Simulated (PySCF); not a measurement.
**Finite-field polarisability of F (fluorine, neutral)**

[He] 2s2 2p5, 2P determinant. All numbers are calculated (PySCF 2.14, no relativity, point nucleus, in aug-cc-pVTZ with one added diffuse shell each of s, p, d, f type (6s5p4d3f, 62 functions)). Frozen: 1s2. Energy changes in a uniform field (μhartree):

```json
{"axis": "x", "F (au)": "0.008", "HF": "-99.494", "MP2": "-109.661", "CCSD": "-108.600", "CCSD(T)": "-110.114"}
{"axis": "x", "F (au)": "0.016", "HF": "-398.116", "MP2": "-438.854", "CCSD": "-434.609", "CCSD(T)": "-440.685"}
{"axis": "y", "F (au)": "0.0077", "HF": "-100.418", "MP2": "-113.745", "CCSD": "-112.514", "CCSD(T)": "-114.637"}
{"axis": "y", "F (au)": "0.0154", "HF": "-402.009", "MP2": "-455.493", "CCSD": "-450.557", "CCSD(T)": "-459.093"}
```

By symmetry the remaining axis equals y.

**Question.** Derive α along x at CCSD(T) from the two fields.

**Answer.** With ΔE = −αF²/2 − γF⁴/24, α = −(16 ΔE(F) − ΔE(2F))/(6F²) = 3.440 bohr³.

**Question.** And the mean polarisability at each level?

**Answer.** The components xx, yy, zz at CCSD(T) are 3.440, 3.865, 3.865, the third axis being equal by symmetry to one of the two computed. Means: HF 3.294, MP2 3.699, CCSD 3.660, CCSD(T) 3.724 bohr³. Reference: 3.74 ± 0.08 bohr³ (recommended; Schwerdtfeger and Nagle, table of static dipole polarizabilities (2023 update)).
